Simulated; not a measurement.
Molecular dynamics of F$_{4}$HSi

Input:

```yaml
crystal:
  periodic: [false, false, false]
  atoms:
    - { symbol: Si, position_ang: [-0.002657, 0.0, 0.013743] }
    - { symbol: F, position_ang: [0.005367, 0.0, 1.93161] }
    - { symbol: F, position_ang: [1.520443, 0.0, -0.577866] }
    - { symbol: F, position_ang: [-0.767103, 1.321172, -0.569368] }
    - { symbol: F, position_ang: [-0.767103, -1.321173, -0.569368] }
    - { symbol: H, position_ang: [0.012653, 0.0, 3.082749] }
magnetization:
  spin_polarized: true
  initial_magnetization: 1
basis:
  gaussian: { orbitals: cc-pVDZ }
hamiltonian:
  xc: b3lyp
  dispersion: d4
md:
  timestep: 0.5
  n_steps: 200
  ensemble: nve
  temperature: 100.0
  initial_velocities: maxwell_boltzmann
  seed: 5835
```

Command:

```bash
$ dft run input.yaml --threads 2 --pin off --max-ram 3072MiB --backend cpu --events-out ev --progress --plain --runs-dir out
```

It starts at the highest image of a converged band. Of that band: A vibrational analysis at the climbing image gives 3 clearly imaginary modes (1249i, 73i, 73i cm⁻¹): a point of higher order. A lower path may pass nearby, or the ends, which weren't checked, may share the extra mode.

Output, in part (step lines, the closing report, with atoms numbered from 0):

```
md step     0: t =     0.00 fs  T =   100.0 K  F+E_penalty+E_count = -18764.04243042 eV  E_kin = 0.051704 eV  conserved = -18763.99072642 eV  (30 SCF iters)
md step     1: t =     0.50 fs  T =    99.9 K  F+E_penalty+E_count = -18764.04237966 eV  E_kin = 0.051653 eV  conserved = -18763.99072643 eV  (26 SCF iters)
md step     2: t =     1.00 fs  T =    99.5 K  F+E_penalty+E_count = -18764.04215312 eV  E_kin = 0.051427 eV  conserved = -18763.99072588 eV  (25 SCF iters)
md step     3: t =     1.50 fs  T =    98.7 K  F+E_penalty+E_count = -18764.04175978 eV  E_kin = 0.051035 eV  conserved = -18763.99072478 eV  (24 SCF iters)
md step     4: t =     2.00 fs  T =    97.7 K  F+E_penalty+E_count = -18764.04121739 eV  E_kin = 0.050494 eV  conserved = -18763.99072314 eV  (25 SCF iters)
md step     5: t =     2.50 fs  T =    96.4 K  F+E_penalty+E_count = -18764.04055255 eV  E_kin = 0.049832 eV  conserved = -18763.99072092 eV  (25 SCF iters)
md step     6: t =     3.00 fs  T =    94.9 K  F+E_penalty+E_count = -18764.03980093 eV  E_kin = 0.049083 eV  conserved = -18763.99071812 eV  (25 SCF iters)
md step     7: t =     3.50 fs  T =    93.4 K  F+E_penalty+E_count = -18764.03900755 eV  E_kin = 0.048293 eV  conserved = -18763.99071463 eV  (26 SCF iters)
[... lines left out ...]
Total energy: -18764.80357844 eV, -689.5938122670 hartree
Atom 0 at     0.037566     0.078712    -0.404777 Å, force     0.047766    -0.222177     0.279329 eV/Å
Atom 1 at    -0.080081    -0.198794     3.817412 Å, force    -0.216841     0.683418     0.482257 eV/Å
Atom 2 at     1.489808     0.001560    -1.125196 Å, force     0.561557     0.085858    -0.103321 eV/Å
Atom 3 at    -0.744519     1.341649    -1.060446 Å, force    -0.293472     0.382222    -0.125902 eV/Å
Atom 4 at    -0.716023    -1.287425    -0.868340 Å, force    -0.316677    -0.255338     0.023110 eV/Å
Atom 5 at    -0.308541     0.502322     4.407155 Å, force     0.217667    -0.673983    -0.555473 eV/Å
Dipole moment:    -0.085014     0.320829     0.597996 e Å
```

The steps, from the saved trajectory:

| time (fs) | T (K) | potential energy less start (eV) | conserved less start (meV/atom) |
| --- | --- | --- | --- |
| 0 | 100 | 0.000 | 0.00 |
| 3 | 95 | 0.003 | 0.00 |
| 6 | 89 | 0.006 | 0.01 |
| 9 | 119 | -0.010 | 0.01 |
| 12 | 211 | -0.058 | -0.04 |
| 15 | 195 | -0.049 | 0.07 |
| 18 | 403 | -0.157 | -0.09 |
| 21 | 446 | -0.179 | 0.05 |
| 24 | 707 | -0.315 | -0.18 |
| 27 | 792 | -0.358 | -0.03 |
| 30 | 923 | -0.425 | 0.03 |
| 33 | 1166 | -0.553 | -0.22 |
| 36 | 1216 | -0.577 | -0.01 |
| 39 | 1316 | -0.629 | 0.06 |
| 42 | 1547 | -0.750 | -0.28 |
| 45 | 1599 | -0.776 | -0.17 |
| 48 | 1592 | -0.771 | 0.10 |
| 51 | 1759 | -0.859 | -0.24 |
| 54 | 1820 | -0.891 | -0.29 |
| 57 | 1717 | -0.835 | 0.08 |
| 60 | 1745 | -0.851 | 0.00 |
| 63 | 1809 | -0.885 | -0.23 |
| 66 | 1705 | -0.830 | -0.04 |
| 69 | 1582 | -0.765 | 0.19 |
| 72 | 1586 | -0.769 | -0.06 |
| 75 | 1571 | -0.762 | -0.21 |
| 78 | 1435 | -0.690 | 0.04 |
| 81 | 1388 | -0.665 | 0.08 |
| 84 | 1501 | -0.726 | -0.30 |
| 87 | 1482 | -0.716 | -0.24 |
| 90 | 1387 | -0.665 | 0.11 |
| 93 | 1485 | -0.717 | -0.14 |
| 96 | 1560 | -0.757 | -0.29 |
| 99 | 1476 | -0.711 | 0.03 |

The run went to its last step. The conserved energy stayed within 0.31 meV per atom of its start (net change -0.22 meV per atom), so the integration is sound. The kinetic energy rose, since the run started high on the potential surface and went downhill. It ends in pieces (F3Si + FH), so much of that is their flight and rotation, not heat. A run of 0.1 ps of so small a system gives no equilibrium averages.

Between its relaxed ends the band would form F2–H6 and break Si1–F2. These pairs go: F2–H6 1.15 → 0.94 Å, Si1–F2 1.92 → 4.23 Å. In the last frame they stand as after the step (other bonds may differ from the relaxed reactants and products). It ends as F3Si + FH. Pairs count as bonded within 1.25 times the sum of covalent radii (0.12 Å more for H–H).

Last frame:

```xyz
6
Properties=species:S:1:pos:R:3
Si 0.038 0.079 -0.405
F -0.080 -0.199 3.817
F 1.490 0.002 -1.125
F -0.745 1.342 -1.060
F -0.716 -1.287 -0.868
H -0.308 0.502 4.407
```

Time of the run: 4.2 min on 2 threads of Intel(R) Xeon(R) 6975P-C (Granite Rapids) (shared host), peak memory 0.26 GiB.
